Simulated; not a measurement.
Results of a calculation; reference values are marked as such.
Valence configurations of U2+ (all share [Rn]). Level of theory: scalar-relativistic Kohn-Sham, BLYP, spin-polarised, spherical densities, point nucleus; open shells are filled with parallel spins first (spin-orbit coupling, left out, can overturn this in heavy ions) (a radial shooting solver on a logarithmic mesh with Libxc functionals). Energies are relative to 5f4; eigenvalues in eV for spin up.

valence              E (eV)  moment (Bohr magnetons)    e(5f)    e(6d)    e(7p)    e(7s)
5f4                   0.000                        4  -13.900        -        -        -
5f3 7s1               0.816                        4  -18.285        -        -  -16.086
5f3 6d1               1.455                        4  -16.822  -14.548        -        -
5f2 6d2               4.728                        4  -20.005  -15.807        -        -
5f3 7p1               5.933                        4  -19.526        -  -11.691        -
5f2.5 6d0.5 7p1       7.748                        4  -21.163  -17.097  -11.910        -
5f2 6d1 7p1          10.060                        4  -22.845  -17.765  -12.118        -
5f1.5 6d1.5 7p1      12.892                        4  -24.565  -18.431  -12.313        -
5f2 7p2              16.031                        4  -25.639        -  -13.295        -
5f0.5 6d0.5 7s2 7p1  24.101                        2  -31.666  -21.690  -13.566  -19.864

NIST lists [Rn] 5f4 as the ground configuration; this level of theory agrees among the configurations tried. The energies are those of spherical high-spin densities, not of single terms.

Timing: 10 timed runs behind this took 0.46 to 0.51 s of wall time each (median 0.49 s), on one thread (processor not recorded).
